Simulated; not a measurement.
Species: Pt IV. Configuration: [Xe] 4f14 5d6 6d1 (not the ground configuration).

Method: scalar-relativistic Kohn-Sham, SCAN, spin-polarised, spherical densities, finite nucleus; open shells are filled with parallel spins first (spin-orbit coupling, left out, can overturn this in heavy ions); meta-GGA in the generalised Kohn-Sham scheme; Fermi nuclear charge, rms radius 5.427 fm; computed with a radial shooting solver on a logarithmic mesh with Libxc functionals.

Energy parts (eV):
part                       energy
total                  -500943.31
kinetic                 558458.18
electron-nucleus      -1241427.08
Hartree                 191663.75
exchange-correlation     -9638.16

Orbitals (lengths in bohr, moments of r in powers of bohr; <r^-3> diverges for s and p1/2):
\begin{tabular}{lrrrrrr}
orbital & occ. & eigenvalue (eV) & <1/r> & <r^-3> & <r> & <r^4> \\ \hline
1s up & 1 & -78537.56 & 93.92 & - & 0.01715 & 4.524e-07 \\
1s down & 1 & -78537.55 & 93.92 & - & 0.01715 & 4.524e-07 \\
2s up & 1 & -13861.54 & 22.04 & - & 0.07232 & 0.00006655 \\
2s down & 1 & -13861.30 & 22.04 & - & 0.07232 & 0.00006655 \\
2p up & 3 & -12017.01 & 19.67 & 24250 & 0.06522 & 0.00005369 \\
2p down & 3 & -12016.77 & 19.67 & 24250 & 0.06522 & 0.00005369 \\
3s up & 1 & -3301.883 & 8.174 & - & 0.1869 & 0.002408 \\
3s down & 1 & -3301.783 & 8.174 & - & 0.1869 & 0.002407 \\
3p up & 3 & -2761.557 & 7.470 & 5525 & 0.1881 & 0.002640 \\
3p down & 3 & -2761.429 & 7.470 & 5525 & 0.1881 & 0.002640 \\
3d up & 5 & -2174.117 & 7.027 & 689.3 & 0.1705 & 0.002039 \\
3d down & 5 & -2173.880 & 7.027 & 689.2 & 0.1705 & 0.002039 \\
4s up & 1 & -750.0758 & 3.490 & - & 0.4149 & 0.05443 \\
4s down & 1 & -749.6106 & 3.489 & - & 0.4149 & 0.05441 \\
4p up & 3 & -572.0425 & 3.159 & 1317 & 0.4415 & 0.07272 \\
4p down & 3 & -571.6119 & 3.158 & 1316 & 0.4414 & 0.07257 \\
4d up & 5 & -354.9609 & 2.826 & 143.6 & 0.4682 & 0.1024 \\
4d down & 5 & -354.4665 & 2.827 & 143.6 & 0.4679 & 0.1017 \\
4f up & 7 & -114.7575 & 2.389 & 27.11 & 0.5163 & 0.2211 \\
4f down & 7 & -114.0928 & 2.395 & 27.23 & 0.5138 & 0.2126 \\
5s up & 1 & -148.4190 & 1.412 & - & 0.9524 & 1.490 \\
5s down & 1 & -144.8714 & 1.428 & - & 0.9442 & 1.442 \\
5p up & 3 & -101.6209 & 1.211 & 218.3 & 1.088 & 2.632 \\
5p down & 3 & -97.4870 & 1.224 & 224.2 & 1.081 & 2.580 \\
5d up & 5 & -47.0546 & 0.9057 & 15.45 & 1.427 & 8.844 \\
5d down & 1 & -42.8854 & 0.9029 & 15.43 & 1.437 & 9.300 \\
6d up & 1 & -15.9217 & 0.3251 & 2.068 & 3.878 & 396.5 \\
\end{tabular}

The highest occupied level is 6d up at -15.922 eV. The spin density at the nucleus is -31.72 e/bohr^3 (1s -0.63, 2s -0.90, 3s 0.03, 4s 5.64, 5s -35.86).

Empty levels of this run are not shown, since the potential may be unsettled where no density lies.

Cost: the run behind this took 0.31 s of wall time on one thread (processor not recorded).
